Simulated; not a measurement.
Reactions of FH5O3Si2, SMILES `O[Si](O)(F)O[SiH3]`.

Calculated with an electronic-structure code (gas phase, PBE0-D4/def2-TZVP geometries, no zero-point term in ΔE). CBS: MP2 limit from def2 TZ/QZ plus the TZ coupled-cluster correction, frozen cores. This one scheme is used for every species, atoms too. Functionals use def2-TZVPP. No spin–orbit coupling; open shells (•) take unrestricted orbitals. Spin–orbit coupling would lower the free atoms: a little for F. def2 core potentials past Kr. Bonds to Se, Sn are less sure, by a few kJ/mol each and by 10 to 20 or more in all where they break to atoms, as the def2 sets lack core-valence functions. Scalar relativity is left out up to krypton. One conformer a species, not always the lowest.

```csv
reaction,CCSD/CBS(def2) (kJ/mol),r2SCAN-D4 (kJ/mol),PBE-D4 (kJ/mol),PBE0-D4 (kJ/mol),CCSD(T)/CBS(def2) (kJ/mol)
`O[Si](O)(F)O[SiH3]` + `C=C[SiH2][SiH](F)F` → `C=C[SiH2][Si](O)(O)F` + `F[SiH](F)O[SiH3]`,-6,-6,-9,-7,-8
`O[Si](O)(F)O[SiH3]` + `FC(Cl)Cl` → `O[Si](F)(Cl)O[SiH3]` + `OC(F)Cl`,-14,-22,-24,-25,-14
`O[Si](O)(F)O[SiH3]` + F• → `O[Si](O)(F)O[SiH2]`• + H–F,-174,-185,-208,-181,-181
`O[Si](O)(F)O[SiH3]` + H₂O → `O[Si](O)(O)F` + `O[SiH3]`,24,17,16,19,23
`O[Si](O)(F)O[SiH3]` + `[NH2][SnH2][OH]` → `[OH][SnH2][NH][SiH3]` + `O[Si](O)(O)F`,41,40,34,36,39
`O[Si](O)(F)O[SiH3]` + `[SiH3]C[SeH]` → `[SiH3]C[Se][SiH3]` + `O[Si](O)(O)F`,49,43,30,35,45
`O[Si](O)(F)O[SiH3]` + `[NH2][AlH][SeH]` → `[SiH3][NH][AlH][SeH]` + `O[Si](O)(O)F`,52,49,42,45,50
```

Largest T1 diagnostic: 0.013, for `[NH2][SnH2][OH]`.

Wall times of runs on species here (2 to 14 atoms): PBE0-D4/def2-TZVPP single point (18 runs), 0.15 to 11 s each on 2 to 4 threads, plus one NVIDIA H100 GPU for 3 of the runs; PBE0-D4/def2-TZVP vibrational analysis (11 runs), 0.8 s to 3.5 min each on 2 to 4 threads. They ran on various AMD EPYC, Arm Neoverse and Intel Xeon processors (where recorded). Some hosts and some GPUs were shared, and the program was a development build.
